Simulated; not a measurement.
Harmonic frequencies (cm⁻¹) at PBE0-D4/def2-TZVP from the program: 76, 134, 202, 254, 415, 466, 583, 629, 700, 767, 785, 856, 930, 1140, 1176, 1420, 2153, 2183, 2695, 3076, 3136.

Each molecule was computed in one conformer, which needn't be the lowest.

(1) Which molecule is it?
A. `F[SiH2]CS`
B. `FCC[SeH]`
C. `C[AsH][AlH2]`
D. `S[CH2][GeH2][Cl]`

## Answers

(1) D.

Wall times of runs on species here: PBE0-D4/def2-TZVP vibrational analysis (4 runs), 79 s to 1.8 min each. They ran on 2 to 4 threads of AMD EPYC 7B13 (where recorded). Some shared hosts; development build.
